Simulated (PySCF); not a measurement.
Cartesian coordinates in Å; atom numbers follow the order of the lines, from 1:
```xyz
13

Ir    0.0029   -0.0034    0.0018
C    -0.0186   -0.0165    2.0572
O    -0.0309   -0.0230    3.1691
C     0.0234    0.0083   -2.0533
O     0.0311    0.0142   -3.1653
C     2.0586    0.0001    0.0221
O     3.1706    0.0015    0.0329
C    -2.0521   -0.0072   -0.0180
O    -3.1641   -0.0094   -0.0271
C    -0.0006    2.0513    0.0115
O    -0.0024    3.1634    0.0167
C     0.0062   -2.0598   -0.0094
O     0.0065   -3.1717   -0.0159
```

Total charge +3.

Geometry: PBE0-D3(BJ)/def2-SVP; GIAO absolute shieldings from PySCF 2.14, gas phase, scalar relativity only through the core potential, averaged over equivalent atoms.

At PBE0/pcSseg-1 (def2-TZVP on Ir) (244 basis functions, 2.8 min wall time on 1 thread of an AMD EPYC, shared host):
```
              atoms  σ (ppm)
C2/C4/C6/C8/C10/C12     16.2
O3/O5/O7/O9/O11/O13   -145.7
```

**Question.** Predict the values at B3LYP/pcSseg-1 (def2-TZVP on Ir) on the same geometry.

**Answer.** 
```tsv
atoms	σ at B3LYP/pcSseg-1 (def2-TZVP on Ir)	change
C2/C4/C6/C8/C10/C12	12.2	-4.0
O3/O5/O7/O9/O11/O13	-147.8	-2.1
```

The largest change is at C2/C4/C6/C8/C10/C12 (carbon bonded to Ir, O). Cost: 244 basis functions, 110 s wall time on 1 thread of an AMD EPYC, shared host.

Ir is described by an effective core potential, so it has no shielding of its own here; spin–orbit effects on the atoms bonded to it, which can be large, are absent, and the values of these neighbours are rough.
